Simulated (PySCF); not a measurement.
Static polarisabilities and like-pair C6 coefficients by linear response at B3LYP/def2-SVPD (PySCF, frozen core in the response, non-relativistic, gas phase), PBE0-D3(BJ)/def2-SVP geometries, one conformer each; atomic units unless stated.

```
label                             species     α    C6
    P                `CC(=O)COC(F)(F)C#N`  72.7  2508
    Q         `FC(F)(F)[C@@H](Cl)C(Cl)Cl`  79.9  2979
    R  `N#C[C@@H]1CO[C@@H](F)[C@@H](F)O1`  69.3  2371
    S   `N#C[C@@H]1CO[C@H](F)[C@@H](F)O1`  69.7  2391
    T                   `C#C[SiH]1CC=CC1`  92.9  3161
    U              `N#C[C@]1(OC(F)F)CCO1`  70.4  2422
```

Estimate the unlike-pair coefficients by the rule C6(AB) = 2·C6(AA)·C6(BB) / [C6(AA)·αB/αA + C6(BB)·αA/αB], and compare with the geometric mean, for PQ, PR, PS, PU, QS, QT, RS and RT.

```json
{"pair": "PQ", "combination rule": "2734", "geometric mean": "2734", "ratio": "1.000"}
{"pair": "PR", "combination rule": "2438", "geometric mean": "2439", "ratio": "1.000"}
{"pair": "PS", "combination rule": "2449", "geometric mean": "2449", "ratio": "1.000"}
{"pair": "PU", "combination rule": "2465", "geometric mean": "2465", "ratio": "1.000"}
{"pair": "QS", "combination rule": "2668", "geometric mean": "2669", "ratio": "1.000"}
{"pair": "QT", "combination rule": "3046", "geometric mean": "3069", "ratio": "0.993"}
{"pair": "RS", "combination rule": "2381", "geometric mean": "2381", "ratio": "1.000"}
{"pair": "RT", "combination rule": "2707", "geometric mean": "2738", "ratio": "0.989"}
```

The rule is exact for one-pole polarisabilities and never exceeds the geometric mean; the two meet where both partners have the same effective excitation energy. These unlike-pair values are estimates, not computed integrals.

Cost: 6 timed runs behind this (TDDFT B3LYP/def2-SVPD; inputs of 11 to 15 atoms) needed 45 s to 2.8 min of wall time each (median 2 min), on one thread (processor not recorded).
